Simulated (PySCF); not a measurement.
Al(H)3(MeCN) (C₂H₆AlN), SMILES CC#N.[AlH3] (of its parts, which are bonded in the computed structure), neutral, multiplicity 1. Atoms are numbered in the order given.

```xyz
10

Al     0.0000     0.0000     1.9850
H      0.9776     1.2458     2.2395
H     -1.5677     0.2237     2.2395
H      0.5901    -1.4696     2.2395
C      0.0000     0.0000    -2.6482
C      0.0000     0.0000    -1.2027
N      0.0000     0.0000    -0.0513
H      0.6648     0.7930    -3.0197
H     -1.0192     0.1792    -3.0197
H      0.3544    -0.9723    -3.0197
```

The structure is a stationary point at PBE0-D3(BJ)/def2-SVP.

Level of theory: PBE/def2-TZVP run with PySCF.

ESP charges are fitted to the potential on shells at 1.4 to 2.0 van der Waals radii. Atomic charges (e):

```csv
atom,ESP fit,Löwdin,IAO
Al1,0.56,?,0.37
H2,-0.26,-0.12,-0.21
H3,-0.26,-0.12,-0.21
H4,-0.26,-0.12,-0.21
C5,-0.66,?,-0.47
C6,0.54,-0.10,0.23
N7,-0.37,?,-0.14
H8,0.24,0.17,0.21
H9,0.24,0.17,0.21
H10,0.24,0.17,0.21
```

### Question
Fill in the missing entries. (An estimate is asked for; the answer gives what the named calculation found.)

### Answer

- Al1, Löwdin: -0.05
- C5, Löwdin: -0.25
- N7, Löwdin: 0.26
